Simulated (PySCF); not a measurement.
Caution: the restricted solution is unstable towards spin-unrestricted or complex orbitals, so a lower solution exists and this singlet may not be the ground state.

Delta-SCF ions had no search for a lower state. 

# C6H8BeN4 with the pieces (SMILES) [c-]1[nH]cc[nH+]1 (charge 0, multiplicity 1)

These are CAM-B3LYP-D3(BJ)/def2-TZVP // B3LYP-D3(BJ)/def2-SVP run with PySCF values and carry that method's errors.

```
Item                                                                       Value
----------------------------------------  --------------------------------------
HOMO                                                                    -2.93 eV
dipole moment                                                             0.02 D
LUMO                                                                     0.81 eV
HOMO–LUMO gap                                                            3.74 eV
vertical ionisation energy (Delta-SCF)                                   3.50 eV
charge on the central atom (Mulliken)                                    -0.35 e
charge on the central atom (meta-Löwdin)                                  0.93 e
total energy                                                        -467.0383 Ha
cost                                      about 40 core-minutes (a rough figure)
```

```xyz
19

Be    -0.0019    -0.0009     0.0000
C     -0.0067    -0.0051     1.6378
N     -0.5981     0.9019     2.5272
N      0.5797    -0.9165     2.5259
C     -0.3804     0.5591     3.8554
C      0.3567    -0.5790     3.8546
H     -1.1185     1.7113     2.2262
H      1.1049    -1.7225     2.2238
H     -0.7649     1.1479     4.6830
H      0.7374    -1.1715     4.6813
C     -0.0038    -0.0012    -1.6378
N      0.5850    -0.9100    -2.5270
N     -0.5945     0.9072    -2.5260
C      0.3624    -0.5706    -3.8552
C     -0.3758     0.5667    -3.8547
H      1.1092    -1.7170    -2.2259
H     -1.1189     1.7138    -2.2241
H      0.7447    -1.1611    -4.6827
H     -0.7599     1.1567    -4.6816
```
Charge 0, spin multiplicity 1.
